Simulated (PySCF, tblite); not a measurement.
Isomers of C6H13F. All values are computed: GFN2-xTB (tblite) harmonic vibrations without scaling, gas phase. Errors from tens to a few hundred cm⁻¹ against measured bands are possible. One conformer each.

Electronic energies: PBE0/pcSseg-1 single points on the GFN2-xTB geometries (PySCF, gas phase).

```
          SMILES  electronic energy, lowest = 0 (kcal/mol)
CC(C)[C@@H](C)CF                                       8.4
     CC(C)(C)CCF                                       7.4
     CCCC(C)(C)F                                       0.0
   CCCC[C@H](C)F                                       2.9
   CC(C)C(C)(C)F                                       0.3
```

Problem. How do GFN2-xTB zero-point energies change the relative energies?

Solution. 
| SMILES | ZPE (kcal/mol) | of it from modes above 1550 cm⁻¹ | electronic (kcal/mol) | with ZPE, lowest = 0 (kcal/mol) | lowest mode (cm⁻¹) | rings |
| --- | --- | --- | --- | --- | --- | --- |
| CCCC(C)(C)F | 111.7 | 56.2 | 0.0 | 0.0 | 80 | 0 |
| CC(C)C(C)(C)F | 111.7 | 56.4 | 0.3 | 0.2 | 55 | 0 |
| CCCC[C@H](C)F | 112.2 | 55.8 | 2.9 | 3.3 | 60 | 0 |
| CC(C)(C)CCF | 112.0 | 56.0 | 7.4 | 7.7 | 53 | 0 |
| CC(C)[C@@H](C)CF | 112.3 | 55.9 | 8.4 | 8.9 | 70 | 0 |

The zero-point energies span 0.6 kcal/mol, from `CC(C)C(C)(C)F` to `CC(C)[C@@H](C)CF`. The order is unchanged.

Problem. And how do the electronic energies of GFN2-xTB itself compare?

Solution. `CCCC(C)(C)F` 0.1; `CC(C)C(C)(C)F` 0.0; `CCCC[C@H](C)F` 2.3; `CC(C)(C)CCF` 2.2; `CC(C)[C@@H](C)CF` 3.8 kcal/mol, lowest = 0. Against the energies above, taken from the same isomer `CCCC(C)(C)F`, the largest difference is 5.3 kcal/mol.

Problem. What do entropy and thermal enthalpy add at 298.15 K and 1 bar (rigid rotor, harmonic oscillator, one conformer each)?

Solution. 
```tsv
SMILES	point group	symmetry number	S (cal/(mol K))	H − H(0) (kcal/mol)	ZPE + H − H(0) − TS (kcal/mol)
CCCC(C)(C)F	C1	1	92.0	6.39	90.7
CC(C)C(C)(C)F	C1	1	90.9	6.36	90.9
CCCC[C@H](C)F	C1	1	93.6	6.35	90.6
CC(C)(C)CCF	Cs	1	92.1	6.32	90.9
CC(C)[C@@H](C)CF	C1	1	91.3	6.26	91.3
```

Wall-clock times with 20 atoms in the input, where recorded: PBE0/pcSseg-1 NMR shielding in PySCF (5 runs), 23 to 48 s each. They ran on one thread of various AMD EPYC, Arm Neoverse and Intel Xeon processors (where recorded). Each time covers all that its run computed. Some hosts were shared with other jobs, which can slow a run.
